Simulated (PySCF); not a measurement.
These compounds are isomers of formula C$_{4}$H$_{6}$ClF$_{3}$Si.

A. SMILES FC(F)(F)[Si@H]1C[C@H](Cl)C1
B. SMILES C=C([SiH2]CCl)C(F)(F)F
C. SMILES FC(F)(F)[C@@H]1CC[Si@H]1Cl

Spectrum 1. ¹H NMR (400 MHz, computed): δ 7.02 (m, 1H), 6.74 (m, 1H), 4.70 (t, 2H), 3.17 (t, 2H). ¹³C{¹H} NMR (computed): δ 143.3 (CH2), 141.1 (C), 133.9 (C), 29.0 (CH2).

Spectrum 2. ¹H NMR (400 MHz, computed): δ 5.75 (m, 1H), 2.75 (m, 1H), 2.34 (m, 1H), 2.17 (m, 1H), 1.78 (m, 1H), 1.77 (m, 1H). ¹³C{¹H} NMR (computed): δ 137.3 (C), 45.8 (CH), 21.2 (CH2), 17.8 (CH2).

Spectrum 3. ¹H NMR (400 MHz, computed): δ 5.30 (m, 1H), 4.67 (m, 1H), 2.60 (m, 2H), 1.75 (m, 2H). ¹³C{¹H} NMR (computed): δ 138.7 (C), 60.2 (CH), 30.0 (CH2).

- σ from GIAO-PBE0/pcSseg-1
- coordinates at the GFN2-xTB level
- program: PySCF 2.14.0 with density-fitted response routines
- no solvent model, rapidly exchanging positions averaged, non-relativistic, one conformer

Referencing at the same level of theory: ¹H (σ = 31.72 ppm), ¹³C (σ = 186.93 ppm) vs TMS. Splittings of carbon signals by F and P are missing where no couplings were computed. Where no couplings were computed, multiplicities follow the n + 1 count of equivalent neighbours, and m marks all less simple cases (inequivalent or close neighbours, rings, F or P nearby). Shifts are as computed. Against solution values, carbons near 30 ppm lie about +3 ppm off and those near 130 ppm about +5 ppm; carbons on Cl a further +6 ppm. Of 1309 compounds with measured shifts, 239 miss one by over three times the rms of a fit or turn the order of signals round; such compounds aren't used in these exercises. Carbons bonded to Cl come out too deshielded.

**Question.** Match each spectrum to its structure.

**Answer.** 1–B, 2–C, 3–A.

- Spectrum 1 (B): 4 ¹³C signals; δC 143.3 is a terminal =CH2 carbon; δC 141.1 is a fully substituted alkene carbon.
- Spectrum 2 (C): 4 ¹³C signals; δC 137.3 is a CF3 carbon; δC 17.8 is an sp3 CH2 in a ring.
- Spectrum 3 (A): 3 ¹³C signals; δC 138.7 is a CF3 carbon; δC 60.2 is an sp3 CH bonded to Cl.

Timing: 3 timed runs behind this (PBE0/pcSseg-1 NMR shielding; inputs of 15 atoms) took 60 to 64 s of wall time each, on one thread of Arm Neoverse N1. The hosts were shared with other jobs, which can slow a run.
